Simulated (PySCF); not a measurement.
C$_{4}$H$_{12}$N$_{2}$Sb (SMILES C[N](C)[Sb][N](C)C), doublet, geometry from GFN2-xTB (the spin is typed, not shown lowest) (all electrons, no relativity). Base run: B3LYP/STO-3G run with PySCF.

Geometry (Å):
```xyz
19

Sb     0.2376    -0.0926     0.7784
N     -0.5231     1.5682    -0.1690
C     -0.7362     1.6031    -1.5861
C     -0.1868     2.8483     0.3862
H     -1.5770     2.2655    -1.8143
H      0.1425     1.9722    -2.1327
H     -0.9741     0.5977    -1.9227
H      0.7283     3.2694    -0.0514
H     -1.0017     3.5554     0.2046
H     -0.0437     2.7534     1.4614
N     -0.2002    -1.3275    -0.8481
C     -0.7831    -2.5993    -0.4973
C      0.8798    -1.5052    -1.7903
H     -1.2186    -3.0506    -1.3931
H     -0.0534    -3.3104    -0.0856
H     -1.5753    -2.4454     0.2329
H      1.6587    -2.1887    -1.4240
H      0.4809    -1.9211    -2.7203
H      1.3338    -0.5405    -2.0107
```
Charge 0, spin multiplicity 2.
Orbitals are unrestricted.
All else is at PySCF's defaults.
Base energy -6519.22521 Eh.

The base run was repeated with changes; each row names its change, and settings that it needs were set with it.

```json
[
 {"change": "base", "ΔE vs base (mEh)": "0.000", "grid points": "223936", "electrons on the grid": "100.99998", "outcome": "converged"},
 {"change": "grids.level = 0", "ΔE vs base (mEh)": "-12.319", "grid points": "16744", "electrons on the grid": "100.99439", "outcome": "converged"},
 {"change": "grids.radi_method = mura_knowles", "ΔE vs base (mEh)": "0.001", "grid points": "212832", "electrons on the grid": "100.99998", "outcome": "converged"},
 {"change": "grids.atom_grid = (99, 590)", "ΔE vs base (mEh)": "-0.006", "grid points": "613896", "electrons on the grid": "101.00000", "outcome": "converged"},
 {"change": "grids.level = 2", "ΔE vs base (mEh)": "0.000", "grid points": "145328", "electrons on the grid": "100.99998", "outcome": "converged"},
 {"change": "grids.atom_grid = (30, 110)", "ΔE vs base (mEh)": "-128.7", "grid points": "46776", "electrons on the grid": "101.00589", "outcome": "converged"},
 {"change": "grids.atom_grid = (50, 194)", "ΔE vs base (mEh)": "0.251", "grid points": "125120", "electrons on the grid": "100.99969", "outcome": "converged"},
 {"change": "grids.radi_method = gauss_chebyshev", "ΔE vs base (mEh)": "0.005", "grid points": "218488", "electrons on the grid": "100.99998", "outcome": "converged"},
 {"change": "grids.atom_grid = (75, 302)", "ΔE vs base (mEh)": "0.006", "grid points": "275624", "electrons on the grid": "100.99998", "outcome": "converged"},
 {"change": "grids.level = 1", "ΔE vs base (mEh)": "0.165", "grid points": "68656", "electrons on the grid": "100.99956", "outcome": "converged"},
 {"change": "grids.prune = dft.gen_grid.sg1_prune", "ΔE vs base (mEh)": "-", "grid points": "-", "electrons on the grid": "-", "outcome": "input refused"}
]
```

Open shells are given as the SCF converged; they aren't shown to be the lowest states, and a large step between rows can be another state.

- grids.prune = dft.gen_grid.sg1_prune: ended with `IndexError: index 51 is out of bounds for axis 0 with size 19`
